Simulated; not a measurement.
Ideal-gas functions of `Cl[SiH2]Br` at 298.15 K and 1 bar, from a frequency run at PBE0-D4/def2-TZVP.

Molar mass 145.46 g/mol, point group Cs (symmetry number 1), electronic degeneracy 1, moments of inertia 40.462, 318.316, 352.697 u Å². Harmonic wavenumbers (cm⁻¹, unscaled): 153, 430, 567, 569, 697, 853, 943, 2266, 2282.

Use S(trans) = R[1.5 ln M + 2.5 ln T − 1.1517]; rotational temperatures θ = 24.2544 K / I; S(rot) = R[ln(√π/σ · √(T³/θAθBθC)) + 1.5]; for each mode x = 1.438777 ν̃/T, S = R[x/(eˣ − 1) − ln(1 − e⁻ˣ)] and H = RT x/(eˣ − 1); 1 cm⁻¹ = 0.0119627 kJ/mol; R = 8.31446 J/(mol·K).

Question: By hand: the entropy, in J/(mol·K).

Answer: Translation 171.0. Rotation: θ = 0.5994, 0.0762, 0.0688 K, giving 112.2. Vibration, mode by mode: 11.02, 3.59, 2.13, 2.12, 1.30, 0.70, 0.49, 0.00, 0.00, in all 21.4. Electronic 0.0. Sum 304.6 J/(mol·K).

Question: By hand: H − E and G − E in kJ/mol, counted from the electronic energy.

Answer: Zero-point energy ½ × 8760 × 0.0119627 = 52.4; thermal vibration 3.9; translation, rotation and pV give 4 RT = 9.9. H − E = 66.2 kJ/mol, and G − E = 66.2 − 298.15 × 304.6/1000 = -24.6 kJ/mol.

Vibration gives 7 % of the entropy.

Wall times of runs on this molecule (5 atoms): PBE0-D4/def2-TZVP relaxation, 13 s; PBE0-D4/def2-TZVP vibrational analysis, 38 s. They ran on 2 threads (processor not recorded). The program was a development build.
